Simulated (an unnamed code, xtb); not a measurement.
A geometry optimisation of CH2FInO with r2SCAN-D4/def2-SVP

The starting geometry of this gas-phase singlet was built from a drawn formula by distance geometry; its bonds are those of `F[C][O][InH2]`.

```xyz
6

C     0.1745   -1.4845   -0.7746
F     1.4660   -1.1941   -0.8494
In   -2.1634    0.3671   -1.7150
O    -0.5146   -0.4720   -1.4251
H    -2.2679    0.7098   -3.5554
H    -1.9069    2.2116   -1.3508
```

**Question.** Predict what becomes of its bonds when it is optimised with r2SCAN-D4/def2-SVP.

**Answer.** It rearranges to `O=[C](F)[InH2]`. Distances that change by over a tenth: C1–O4 (1.39 → 1.19 Å). Contacts that open: In3–O4 (1.87 → 3.11 Å). Contacts that close: C1–In3 (3.13 → 2.21 Å).

The energy falls by 3.44 eV over 26 steps:

```
step  E − E(last) (eV)
   1             3.441
   4             1.429
   7             1.347
   9             1.280
  12             0.575
  15             0.190
  18             0.032
  20             0.007
  23             0.000
  26             0.000
```

Final geometry (Å):

```xyz
6

C     0.1904   -0.4129   -1.4497
F     0.0561   -1.5334   -0.6515
In   -1.7888    0.5021   -1.8223
O     1.2695   -0.0888   -1.8197
H    -2.6403   -0.0421   -3.2133
H    -2.2994    1.7131   -0.7138
```

From the same start GFN2-xTB ends elsewhere, differing in C1–F2 (3.24 against 1.38 Å here), C1–In3 (3.40 against 2.21 Å here), F2–In3 (1.95 against 2.99 Å here), In3–O4 (2.41 against 3.11 Å here).

The end wasn't checked by frequencies. Atoms past krypton carry core potentials, without spin–orbit terms. Run with the unnamed code, 52 s on 1 thread of Intel(R) Xeon(R) 6975P-C (Granite Rapids) (shared host).
